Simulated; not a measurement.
ClGa (SMILES [Cl][Ga]), singlet, at a GFN2-xTB geometry (such geometries of metal compounds can be far from the true shape).

Here is a job for the program.
Input:
```yaml
crystal:
  periodic: [false, false, false]
  atoms:
    - {symbol: Ga, position_ang: [-0.00000000, -0.00000000, -0.76826451]}
    - {symbol: Cl, position_ang: [0.00000000, 0.00000000, 1.40095293]}
basis:
  gaussian:
    orbitals: cc-pVQZ
hamiltonian:
  xc: hf
```

**Question.** What does this run give for the total energy, number of basis functions?

**Answer.** 
The total energy is -2382.8853 Eh and the number of basis functions comes out as 127.
